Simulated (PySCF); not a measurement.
NICS in one family of compounds.

Probes without a nucleus sit at each ring's centroid and 1 Å off its mean plane on both sides; NICS is minus the shielding there, NICSzz its component along the normal. Level: GIAO PBE0/pcSseg-1 (PySCF, non-relativistic, gas phase) on the GFN2-xTB geometries, one conformer each. Atom numbers follow the mapped SMILES.

Task: Order these rings by mean NICS(1)zz, lowest (most negative) first (ppm).
A. ring C4–S5–C6–C7–C8 in `[O:1]=[C:2]([Cl:3])[c:4]1[s:5][cH:6][cH:7][c:8]1[SiH3:9]`
B. ring C4–S5–C6–C7–C8 in `[O:1]=[C:2]([Cl:3])[c:4]1[s:5][cH:6][cH:7][c:8]1[F:9]`
C. ring C2–C3–S4–C5–C9 in `[CH3:1][c:2]1[cH:3][s:4][c:5]([C:6](=[O:7])[Cl:8])[cH:9]1`

Result: A (-24.9), C (-23.2), B (-22.0).

```tsv
SMILES	ring	NICS(0)	NICS(1)	NICS(1)zz	HOMA	rms pucker (Å)	ring atoms with four or more neighbours
O=C(Cl)c1sccc1[SiH3]	5-membered ring with S; formal bonds all aromatic	-11.0	-11.1	-24.9	0.87	0.00	0
Cc1csc(C(=O)Cl)c1	5-membered ring with S; formal bonds all aromatic	-11.4	-10.8	-23.2	0.86	0.00	0
O=C(Cl)c1sccc1F	5-membered ring with S; formal bonds all aromatic	-13.2	-10.3	-22.0	0.89	0.00	0
```

NICS(0) gives another order. The isotropic NICS(1) gives the same order. HOMA uses Krygowski's 1993 parameters. NICS(1) and NICS(1)zz are means over the two faces.

Cost: 3 timed runs behind this (PBE0/pcSseg-1 NMR shielding; inputs of 11 to 14 atoms) took 70 s to 1.9 min of wall time each, on one thread (processor not recorded).
